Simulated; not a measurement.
All-electron atom: Ac17+ in [Xe] 4f14 5d4.

Calculated with a radial shooting solver on a logarithmic mesh with Libxc functionals: Dirac Kohn-Sham, PBE, spin-unpolarised, spherical densities, finite nucleus; open shells fill j = l - 1/2 first; Fermi nuclear charge, rms radius 5.6697 fm.

Energy parts (eV):
part                       energy
total                  -698756.20
kinetic                 841008.51
electron-nucleus      -1766069.15
Hartree                 238219.49
exchange-correlation    -11915.05

Orbitals (lengths in bohr, moments of r in powers of bohr; <r^-3> diverges for s and p1/2; r(90%) holds 90 % of the orbital's charge):
orbital  occ.  eigenvalue (eV)  <r^-3>  r(90%)      <r^2>  <1/r>
1s1/2       2        -107095.8       -  0.0265  0.0002874  115.6
2s1/2       2        -20026.38       -  0.0938   0.004257  29.03
2p1/2       2        -19318.07       -  0.0815   0.002950  29.00
2p3/2       4        -16068.14   31340  0.0945   0.004119  21.93
3s1/2       2        -5240.833       -   0.228    0.02750  10.60
3p1/2       2        -4915.869       -   0.220    0.02477  10.52
3p3/2       4        -4173.187    7668   0.244    0.03094  8.654
3d3/2       4        -3646.925    1360   0.219    0.02331  8.557
3d5/2       6        -3493.566    1066   0.226    0.02496  8.168
4s1/2       2        -1545.407       -   0.483     0.1283  4.544
4p1/2       2        -1399.727       -   0.487     0.1284  4.438
4p3/2       4        -1208.545    1994   0.536     0.1565  3.797
4d3/2       4        -973.1106   329.5   0.547     0.1570  3.616
4d5/2       6        -937.4979   251.9   0.562     0.1661  3.481
4f5/2       6        -628.8384   60.96   0.578     0.1620  3.207
4f7/2       8        -619.7687   57.32   0.585     0.1664  3.157
5s1/2       2        -569.9164       -   0.973     0.5357  2.053
5p1/2       2        -512.8765       -    1.01     0.5761  1.958
5p3/2       4        -464.8375   509.3    1.10     0.6827  1.741
5d3/2       4        -377.2743   75.52    1.21     0.8058  1.573
5d5/2       0        -369.1510   58.17    1.23     0.8413  1.531

The highest occupied level is 5d3/2 at -377.27 eV. The electron density at the nucleus is 4.845e+06 e/bohr^3.

Cost: the calculation behind this took 0.16 s of wall time on one thread (processor not recorded).
